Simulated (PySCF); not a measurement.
**19F chemical shifts**

Calculated, not measured (PySCF): PBE0/pcSseg-1 with gauge-including orbitals, geometry from PBE0-D3(BJ)/def2-SVP. Non-relativistic, in vacuum, averaged over atoms made equivalent by symmetry, fast rotation or ring inversion, one computed conformer.

Shieldings were converted by a linear fit to measured shifts: 19F: δ = 160.63 − 0.942σ +14.9 on sp3 carbon (rms 6.9 ppm, 221 shifts, 7.7 ppm with the 5 outliers that the fit left out vs CFCl3, solution or neat liquid). Occasional misses reach two or three times the rms, and more in compound classes unlike the fitted ones.

Problem. Give the 19F shifts of `C[N+]1(C)[AlH2-][CH2]C[C@H]1C(F)F`, `C=C[C@H]([GeH3])CF`, `C[C@@H]1[GeH2][CH2][C@H]1F`.

Solution. 
```tsv
compound	environment	δ (ppm)
[CH3:1][N+:2]1([CH3:3])[AlH2-:4][CH2:5][CH2:6][C@H:7]1[CH:8]([F:9])[F:10]	F10: fluorine of a CF2 group	-119.6
[CH3:1][N+:2]1([CH3:3])[AlH2-:4][CH2:5][CH2:6][C@H:7]1[CH:8]([F:9])[F:10]	F9: fluorine of a CF2 group	-122.1
C=C[C@H]([GeH3])CF	fluorine on an sp3 carbon	-205.1
C[C@@H]1[GeH2][CH2][C@H]1F	fluorine on an sp3 carbon	-154.8
```

Problem. Order these by 19F shift, lowest first.
A. [CH3][Ge@H]1[CH2][C@H](F)[CH2]1
B. Fc1ccnnn1
C. F[C@@H]1CC[CH2][GeH2]1

Solution. C (-207.6 ppm, fluorine on an sp3 carbon), A (-158.3 ppm, fluorine on an sp3 carbon), B (-73.7 ppm, aryl fluorine).

Relativistic effects, spin–orbit coupling among them, are left out; they matter for the fourth-row atoms present and their neighbours.

Timing: 6 timed runs behind this (PBE0/pcSseg-1 NMR shielding; inputs of 9 to 24 atoms) took 10 to 63 s of wall time each (median 25 s), on one thread of various Arm Neoverse processors. The hosts were shared with other jobs.
